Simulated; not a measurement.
Consider the formal exchange of groups at a B–B bond: `BB(C)C` + `C[CH2][GeH3]` → `B[CH](C)[GeH3]` + `CBC`.

Isolated molecules relaxed with PBE0-D4/def2-TZVP; ΔE leaves out vibrations. CCSD(T)/CBS is the MP2 limit (def2-TZVPP, def2-QZVPP) plus CCSD(T) − MP2 in def2-TZVPP, frozen cores. DFT in def2-TZVPP. For Ge outer-core shells are correlated without core-valence functions, which leaves a few kJ/mol of doubt a bond. Scalar relativity is left out up to krypton.

```tsv
species	r2SCAN-D4 energy (Eh)
`BB(C)C`	-130.64684
`C[CH2][GeH3]`	-2157.98845
`B[CH](C)[GeH3]`	-2183.41030
`CBC`	-105.23786
```

Task: Work out ΔE.

Result: ΔE = (-2183.41030) + (-105.23786) − (-130.64684) − (-2157.98845) = -0.01287 Eh = -0.35 eV. CCSD(T)/CBS gives -0.38 eV.

Largest T1 diagnostic among the species: 0.011.

The D4 term adds −0.03 eV with B3LYP and −0.02 eV with PBE0; it sums over pairs of atoms, weighted by their polarisabilities, and B3LYP, whose exchange is more repulsive, gets the larger term. In def2-TZVPP, CCSD(T) changes the Hartree–Fock value by −0.16 eV (the triples alone add −0.04 eV) and MP2 changes it by −0.23 eV.

B3LYP here is the variant with VWN-RPA as its local correlation; programs differ in this.

Wall-clock times of runs on species here (10 to 13 atoms): PBE0-D4/def2-TZVPP single point (4 runs), 1.9 to 3.6 s each; CCSD(T)/def2-TZVPP single point (4 runs), 39 s to 5.7 min each. They ran on 2 to 4 threads of Arm Neoverse V1 or Arm Neoverse V2 (where recorded). Some hosts were shared, and the program was a development build.
